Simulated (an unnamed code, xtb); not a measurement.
## Relative energy of two structures of C2H9BSi3

We compare X, `B[Si]([SiH3])([SiH3])C#C`, a singlet, with Y, a singlet given by its coordinates. Both are isolated molecules in the gas phase, relaxed with r2SCAN-D4/def2-SVP; the shapes shown needn't be the lowest conformers.

X (Å):

```xyz
15

C    -0.5563    1.0768   -1.5255
C    -0.8619    1.2597   -2.6949
B     0.1272   -1.0374    0.8641
Si   -0.0977    0.8369    0.2343
Si    1.8902    2.0344    0.6556
Si   -1.7184    1.9027    1.5767
H     0.4303   -1.2120    2.0211
H    -0.0254   -1.9986    0.1518
H     1.6965    3.4661    0.2737
H     2.2099    1.9531    2.1139
H     3.0336    1.4735   -0.1261
H    -3.0531    1.2457    1.4354
H    -1.8359    3.3349    1.1668
H    -1.2902    1.8338    3.0075
H    -1.1308    1.4141   -3.7249
```

Y (Å):

```xyz
15

C    -0.4735    1.9649   -0.8570
C    -1.1882    3.0272   -0.7760
B    -2.1214    1.8563   -0.1779
Si   -1.4800    0.0310    0.4820
Si   -0.4046   -1.1418   -1.2564
Si    0.8488    0.8181   -1.5349
H    -2.2592    1.9910    1.0385
H    -3.0800    1.5290   -0.8549
H    -2.6653   -0.6260    1.1149
H    -0.4056    0.1970    1.5150
H     0.3624   -2.3780   -0.9161
H    -1.2687   -1.3828   -2.4532
H     2.0552    0.8755   -0.6553
H     1.2165    1.2780   -2.9073
H    -1.2803    4.0814   -1.0245
```

Close contacts (Å): C1–C2 1.28, C1–B3 1.79, C1–Si6 1.88, C2–B3 1.61, B3–Si4 2.04, Si4–Si5 2.36, Si5–Si6 2.34, C2–H15 1.09, B3–H7 1.23, B3–H8 1.22, Si4–H9 1.50, Si4–H10 1.50, Si5–H11 1.49, Si5–H12 1.50, Si6–H13 1.49, Si6–H14 1.49.

Estimate which is lower in electronic energy at CCSD(T)/def2-SVP + ΔMP2/def2-TZVPP, and by roughly how much.

The CCSD(T)/def2-SVP + ΔMP2/def2-TZVPP calculation puts structure Y lower, by 7.1 kcal/mol.

How the difference moves with the method:

| level | geometry | E(Y) − E(X) (kcal/mol) | departure from the last row (kcal/mol) | job, with rough time for the two |
| --- | --- | --- | --- | --- |
| r2SCAN-D4/def2-SVP | r2SCAN-D4/def2-SVP | −18.0 | −10.9 | optimisation, 7.8 min |
| HF/def2-SVP | r2SCAN-D4/def2-SVP | +14.3 | +21.3 | part of the CCSD(T) run |
| MP2/def2-SVP | r2SCAN-D4/def2-SVP | −10.6 | −3.6 | part of the CCSD(T) run |
| CCSD(T)/def2-SVP | r2SCAN-D4/def2-SVP | −6.7 | +0.4 | single point |
| CCSD(T)/def2-SVP + ΔMP2/def2-TZVPP | r2SCAN-D4/def2-SVP | −7.1 |  | single point, 4 min |

HF/def2-SVP puts the two in the other order. The largest departure from CCSD(T)/def2-SVP + ΔMP2/def2-TZVPP is that of HF/def2-SVP, 21.3 kcal/mol. Levels run at GFN2-xTB geometries aren't shown. The last row adds to CCSD(T) the change of the MP2 difference between the two basis sets, here −0.4 kcal/mol.

With thermal terms from frequencies at re-optimised GFN2-xTB minima (ideal gas, soft modes damped towards free rotors, one conformer each, 298.15 K, 1 atm): on the last row, ΔE + ΔZPE = −5.9, ΔH = −7.3, ΔG = −3.3 kcal/mol.

The correlated steps freeze 18 core orbitals. Run with the unnamed code, xtb 6.7.1; the last row on 2 threads of Intel(R) Xeon(R) Processor @ 2.50GHz (Skylake/Cascade Lake) on a shared host.
